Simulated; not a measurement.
Consider the formal exchange of groups at a C–N bond: `N/C=C\N` + `[SnH4]` → `N/C=[CH]/[SnH3]` + NH₃.

Isolated molecules relaxed with PBE0-D4/def2-TZVP; ΔE leaves out vibrations. CCSD(T)/CBS is the MP2 limit (def2-TZVPP, def2-QZVPP) plus CCSD(T) − MP2 in def2-TZVPP, frozen cores. This one scheme is used for every species. Double bonds are as drawn, so ΔE can hold a change between cis and trans. Functionals use def2-TZVPP. def2 core potentials past Kr. For Sn outer-core shells are correlated without core-valence functions, which leaves a few kJ/mol of doubt a bond. Each species was taken in one conformer, which may not be the lowest.

CCSD(T)/CBS gives -0.55 eV.

(1) Another level gave -0.43 eV. Which?
A. SCS-MP2/def2-TZVPP
B. MP2/def2-TZVPP
C. CCSD/def2-TZVPP
D. r2SCAN-D4/def2-TZVPP

Largest T1 diagnostic among the species: 0.013.

Results:

(1) D. r2SCAN-D4 -0.43, CCSD/def2-TZVPP -0.49, SCS-MP2/def2-TZVPP -0.55, MP2/def2-TZVPP -0.59 eV.

In def2-TZVPP, CCSD(T) changes the Hartree–Fock value by −0.08 eV (the triples alone add −0.02 eV) and MP2 changes it by −0.16 eV.

CCSD(T)/CBS has its own doubt, a few kJ/mol and more with outer-core shells, so smaller differences from it don't rank the levels.

Wall times of runs on species here (4 to 11 atoms): PBE0-D4/def2-TZVPP single point (4 runs), 0.46 to 2.5 s each; CCSD(T)/def2-TZVPP single point (4 runs), 1.6 s to 2.8 min each. They ran on 2 to 4 threads of various AMD EPYC, Arm Neoverse and Intel Xeon processors. The hosts were shared, and the program was a development build.
